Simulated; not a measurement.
All-electron atom: Bk3+ in [Rn] 5f4 6d4 (not the ground configuration). Calculated with a radial shooting solver on a logarithmic mesh with Libxc functionals: Dirac Kohn-Sham, PBE, spin-unpolarised, spherical densities, point nucleus; open shells fill j = l - 1/2 first.

Normalised radial functions P(r) = r R(r) (large component), r in bohr:

| r | 5f5/2 | 6d3/2 |
|---|---|---|
| 0.001097 | 0.0000 | 0.0000 |
| 0.001486 | 0.0000 | 0.0001 |
| 0.002014 | 0.0000 | 0.0002 |
| 0.002708 | 0.0000 | 0.0003 |
| 0.00367 | 0.0000 | 0.0006 |
| 0.004974 | 0.0000 | 0.0013 |
| 0.006741 | 0.0001 | 0.0026 |
| 0.009063 | 0.0002 | 0.0052 |
| 0.01228 | 0.0005 | 0.0104 |
| 0.01665 | 0.0014 | 0.0204 |
| 0.02238 | 0.0038 | 0.0380 |
| 0.03033 | 0.0102 | 0.0682 |
| 0.04111 | 0.0260 | 0.1122 |
| 0.05572 | 0.0620 | 0.1623 |
| 0.07491 | 0.1322 | 0.1911 |
| 0.1015 | 0.2553 | 0.1540 |
| 0.1376 | 0.4204 | 0.0146 |
| 0.185 | 0.5542 | -0.1744 |
| 0.2507 | 0.5300 | -0.2633 |
| 0.3398 | 0.2218 | -0.0935 |
| 0.4605 | -0.3275 | 0.2447 |
| 0.6191 | -0.8502 | 0.4018 |
| 0.839 | -1.0782 | 0.1377 |
| 1.137 | -0.9235 | -0.3854 |
| 1.529 | -0.5858 | -0.7529 |
| 2.072 | -0.2683 | -0.7624 |
| 2.808 | -0.0852 | -0.4994 |
| 3.806 | -0.0170 | -0.2126 |
| 5.117 | -0.0019 | -0.0550 |
| 6.934 | -0.0001 | -0.0067 |

5f5/2: eigenvalue -49.864 eV, 1 radial node at r = 0.388 bohr, <r> = 1.03 bohr, 90 % of the charge inside 1.59 bohr. 6d3/2: eigenvalue -29.718 eV, 3 radial nodes at r = 0.141, 0.371, 0.914 bohr, <r> = 2.06 bohr, 90 % of the charge inside 3.02 bohr.

Run time: the calculation behind this took 0.3 s (wall time) on one thread (processor not recorded).
